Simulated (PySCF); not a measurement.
Nuclear quadrupole coupling in `CC(=O)C(=O)CO[SiH3]`

Compound: C4H8O3Si.
Cartesian coordinates in Å at the GFN2-xTB level; atoms count from 1:
```
atom  x, y, z in Å
C1     3.090    0.615    0.328
C2     1.879    0.128   -0.399
O3     1.876   -0.332   -1.513
C4     0.571    0.260    0.411
O5     0.560    0.718    1.522
C6    -0.642   -0.239   -0.339
O7    -1.795   -0.109    0.411
Si8   -3.324   -0.500    0.035
H9     3.196    0.057    1.256
H10    2.944    1.659    0.600
H11    3.979    0.503   -0.285
H12   -0.707    0.325   -1.280
H13   -0.456   -1.288   -0.613
H14   -3.769    0.235   -1.154
H15   -3.435   -1.933   -0.259
H16   -3.974   -0.091    1.266
```

Field gradients from the PBE0/pcSseg-1 density (PySCF, non-relativistic), principal values in atomic units, ordered |Vxx| ≤ |Vyy| ≤ |Vzz|:

```json
{"atom": "O3", "Vxx": "0.4345", "Vyy": "1.6207", "Vzz": "-2.0552"}
{"atom": "O5", "Vxx": "0.4026", "Vyy": "1.6616", "Vzz": "-2.0643"}
{"atom": "O7", "Vxx": "-0.5673", "Vyy": "-1.2201", "Vzz": "1.7874"}
```

Find the asymmetry η = (Vxx − Vyy)/Vzz and the couplings χ = eQV/h (234.96 MHz × Q in barn × V in au), with Q(17O) = −0.0256 b.

```
atom         environment  nucleus     η  χzz (MHz)  χxx (MHz)  χyy (MHz)
  O3       ketone oxygen      17O  0.58      12.36      -2.61      -9.75
  O5       ketone oxygen      17O  0.61      12.42      -2.42      -9.99
  O7  silyl ether oxygen      17O  0.37     -10.75       3.41       7.34
```

The tensor is traceless: Vxx + Vyy + Vzz = 0.

What is Vzz at O5 in SI units (1 au = 9.71736 × 10²¹ V/m²)?

-2.0643 au = -20.059 × 10²¹ V/m².

And the gradient at the other heavy atoms, for which no coupling is worked out here?

```json
{"atom": "C1", "environment": "methyl carbon next to a carbonyl", "Vzz (au)": "-0.071", "η": "0.97"}
{"atom": "C2", "environment": "ketone carbonyl carbon", "Vzz (au)": "0.557", "η": "0.12"}
{"atom": "C4", "environment": "ketone carbonyl carbon", "Vzz (au)": "0.539", "η": "0.08"}
{"atom": "C6", "environment": "sp3 carbon bound to oxygen", "Vzz (au)": "0.347", "η": "0.05"}
{"atom": "Si8", "environment": "oxygen-bound silicon", "Vzz (au)": "0.549", "η": "0.27"}
```

What couplings would deuterons (Q(2H) = 0.00286 b) have in place of the hydrogens, at this geometry?

```json
{"atom": "H9", "bonded to": "C1", "bond length (Å)": "1.089", "Vzz (au)": "0.3106", "η": "0.04", "χzz (kHz)": "209"}
{"atom": "H10", "bonded to": "C1", "bond length (Å)": "1.089", "Vzz (au)": "0.3105", "η": "0.05", "χzz (kHz)": "209"}
{"atom": "H11", "bonded to": "C1", "bond length (Å)": "1.086", "Vzz (au)": "0.3138", "η": "0.01", "χzz (kHz)": "211"}
{"atom": "H12", "bonded to": "C6", "bond length (Å)": "1.100", "Vzz (au)": "0.2815", "η": "0.08", "χzz (kHz)": "189"}
{"atom": "H13", "bonded to": "C6", "bond length (Å)": "1.100", "Vzz (au)": "0.2814", "η": "0.08", "χzz (kHz)": "189"}
{"atom": "H14", "bonded to": "Si8", "bond length (Å)": "1.467", "Vzz (au)": "0.1565", "η": "0.04", "χzz (kHz)": "105"}
{"atom": "H15", "bonded to": "Si8", "bond length (Å)": "1.466", "Vzz (au)": "0.1566", "η": "0.04", "χzz (kHz)": "105"}
{"atom": "H16", "bonded to": "Si8", "bond length (Å)": "1.451", "Vzz (au)": "0.1698", "η": "0.01", "χzz (kHz)": "114"}
```

Isolated species at its GFN2-xTB geometry (one conformer only). GFN2-xTB frequencies show an imaginary mode (35i cm⁻¹), so this geometry is no minimum at that level. GFN2-xTB bond lengths can be off by several hundredths of an ångström, more for odd bonds, and the gradients follow them. With a basis this small, the couplings can be 20 % off.

Timing: the PBE0/pcSseg-1 NMR shielding run behind this (16 atoms in its input) took 57 s (wall time) on one thread of Arm Neoverse N1, with a peak memory of 0.82 GiB. The host was shared with other jobs, which can slow a run.
